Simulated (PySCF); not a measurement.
Atoms are numbered as in `[CH3:1][CH2:2][CH2:3][O:4][SiH2:5][Br:6]`; H(Xn) means a hydrogen on atom n.

Relativity neglected, gas phase, equivalent nuclei averaged, a single conformation. GIAO PBE0/pcSseg-1 shieldings; structure optimised with PBE0-D3(BJ)/def2-SVP; PySCF 2.14.

Chemical shifts δ = σref − σ; TMS for $^{13}$C and $^{1}$H and $^{29}$Si; $^{17}$O vs H2O; $^{79}$Br vs HBr, all at this level.

| atoms | nucleus | count | δ (ppm) |
| --- | --- | --- | --- |
| H(C2) | $^{1}$H | 2 | ? |
| Br6 | $^{79}$Br | 1 | ? |
| C1 | $^{13}$C | 1 | 10.6 |
| H(Si5) | $^{1}$H | 2 | 5.59 |
| H(C3) | $^{1}$H | 2 | 3.58 |
| C2 | $^{13}$C | 1 | ? |
| O4 | $^{17}$O | 1 | 65.6 |
| H(C1) | $^{1}$H | 3 | 0.90 |
| C3 | $^{13}$C | 1 | 67.6 |
| Si5 | $^{29}$Si | 1 | -9.0 |

Complete the table.

Answers


- C2: 28.0 ppm, sp3 CH2; a saturated carbon with 2 carbon neighbours and no heteroatom attached
- H(C2): 1.65 ppm, hydrogen on an sp3 CH2
- Br6: -43 ppm, bromine bonded to Si

Relativistic effects, spin–orbit coupling among them, are left out; they matter for Br and for the light atoms bonded to it. Shifts are as computed. Against solution values, carbons near 30 ppm lie about +2 ppm off and those near 130 ppm about +5 ppm. Of 1211 compounds with measured shifts, 218 miss one by over three times the rms of a fit or turn the order of signals round; such compounds aren't used in these exercises. Experimental scales use liquid or dissolved standards, which lie at an offset from isolated H2O (liquid H2O: subtract about 36 ppm).

Cost: the PBE0/pcSseg-1 NMR shielding run behind this (15 atoms in its input) took 19 s of wall time on one thread (processor not recorded).
